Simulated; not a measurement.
The berkelium ion Bk46+, 51 electrons, occupied as [Kr] 4d10 4f5 (the NIST ground configuration).

Calculated with a radial shooting solver on a logarithmic mesh with Libxc functionals: scalar-relativistic Kohn-Sham, LB94 model potential, spin-polarised, spherical densities, finite nucleus; open shells are filled with parallel spins first (spin-orbit coupling, left out, can overturn this in heavy ions); Fermi nuclear charge, rms radius 5.82 fm (estimated from 0.836 A^(1/3) + 0.57 fm).

Energy parts (hartree):
| part | energy |
|---|---|
| kinetic | 37250.9063 |
| electron-nucleus | -74720.2466 |
| Hartree | 7191.6045 |
(The LB94 potential has no energy functional, so no total or exchange-correlation energy is given.)

Orbitals (lengths in bohr, moments of r in powers of bohr; r(90%) holds 90 % of the orbital's charge):
1s down: occ. 1; eigenvalue (hartree) -4943.050; r(90%) 0.0234; <r^4> 1.462e-07
1s up: occ. 1; eigenvalue (hartree) -4943.050; r(90%) 0.0234; <r^4> 1.462e-07
2s down: occ. 1; eigenvalue (hartree) -1005.029; r(90%) 0.0826; <r^4> 0.00001945
2s up: occ. 1; eigenvalue (hartree) -1005.018; r(90%) 0.0826; <r^4> 0.00001945
2p down: occ. 3; eigenvalue (hartree) -832.9998; r(90%) 0.0817; <r^4> 0.00001871
2p up: occ. 3; eigenvalue (hartree) -832.9902; r(90%) 0.0817; <r^4> 0.00001871
3s up: occ. 1; eigenvalue (hartree) -313.0850; r(90%) 0.199; <r^4> 0.0006702
3s down: occ. 1; eigenvalue (hartree) -313.0488; r(90%) 0.199; <r^4> 0.0006684
3p up: occ. 3; eigenvalue (hartree) -265.7658; r(90%) 0.210; <r^4> 0.0008238
3p down: occ. 3; eigenvalue (hartree) -265.7050; r(90%) 0.210; <r^4> 0.0008208
3d up: occ. 5; eigenvalue (hartree) -228.2595; r(90%) 0.198; <r^4> 0.0006334
3d down: occ. 5; eigenvalue (hartree) -228.2240; r(90%) 0.198; <r^4> 0.0006306
4s up: occ. 1; eigenvalue (hartree) -131.0113; r(90%) 0.402; <r^4> 0.01135
4s down: occ. 1; eigenvalue (hartree) -130.5831; r(90%) 0.402; <r^4> 0.01139
4p up: occ. 3; eigenvalue (hartree) -114.6892; r(90%) 0.432; <r^4> 0.01511
4p down: occ. 3; eigenvalue (hartree) -114.2918; r(90%) 0.433; <r^4> 0.01518
4d up: occ. 5; eigenvalue (hartree) -100.0639; r(90%) 0.445; <r^4> 0.01658
4d down: occ. 5; eigenvalue (hartree) -99.67284; r(90%) 0.446; <r^4> 0.01668
4f up: occ. 5; eigenvalue (hartree) -86.25134; r(90%) 0.423; <r^4> 0.01319
4f down: occ. 0; eigenvalue (hartree) -85.87024; r(90%) 0.424; <r^4> 0.01326

The highest occupied level is 4f up at -2347.0 eV. Spin moment in Bohr magnetons: 5. The spin density at the nucleus is -37.7 e/bohr^3 (1s 0.4, 2s 13.0, 3s -168.1, 4s 117.1). For comparison, the ionisation energy in NIST's Atomic Spectra Database is 2320 eV (theoretical). In exact Kohn-Sham theory the highest level is minus the ionisation energy, but local and semilocal functionals leave it too shallow, through self-interaction and a potential that decays too fast; potentials with the right tail come closer. The electron density at the nucleus is 1.055e+07 e/bohr^3 (large components only).

Time and hardware: the run behind this took 0.26 s of wall time on one thread (processor not recorded).
